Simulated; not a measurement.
Values are calculated unless marked as measured or tabulated.
The selenium ion Se+, 33 electrons, occupied as [Ar] 3d10 4s2 4p3.

Code: a radial shooting solver on a logarithmic mesh with Libxc functionals. Model: scalar-relativistic Kohn-Sham, PBE, spin-polarised, spherical densities, finite nucleus; open shells are filled with parallel spins first; Fermi nuclear charge, rms radius 4.14 fm.

Energy parts (eV):
part                       energy
total                  -66113.430
kinetic                 67464.123
electron-nucleus      -159055.616
Hartree                 27861.740
exchange-correlation    -2383.677

Orbitals (lengths in bohr, moments of r in powers of bohr):
| orbital | occ. | eigenvalue (eV) | <1/r> |
|---|---|---|---|
| 1s up | 1 | -12515.31 | 34.56 |
| 1s down | 1 | -12515.15 | 34.56 |
| 2s up | 1 | -1617.443 | 7.632 |
| 2s down | 1 | -1617.362 | 7.632 |
| 2p up | 3 | -1423.924 | 7.474 |
| 2p down | 3 | -1423.772 | 7.474 |
| 3s up | 1 | -223.8123 | 2.488 |
| 3s down | 1 | -223.5938 | 2.488 |
| 3p up | 3 | -163.2960 | 2.335 |
| 3p down | 3 | -163.0467 | 2.336 |
| 3d up | 5 | -63.4740 | 2.029 |
| 3d down | 5 | -63.1212 | 2.036 |
| 4s up | 1 | -27.8606 | 0.7543 |
| 4s down | 1 | -25.0608 | 0.7620 |
| 4p up | 3 | -16.4041 | 0.6198 |
| 4p down | 0 | -13.5881 | 0.6122 |

The highest occupied level is 4p up at -16.404 eV. The spin density at the nucleus is -1.252 e/bohr^3 (1s -0.308, 2s 0.111, 3s 0.069, 4s -1.123). The electron density at the nucleus is 4.028e+04 e/bohr^3 (large components only). The density falls to 0.001 e/bohr^3 at r = 3.87 bohr.

Timing: the calculation behind this took 0.23 s of wall time on one thread (processor not recorded).
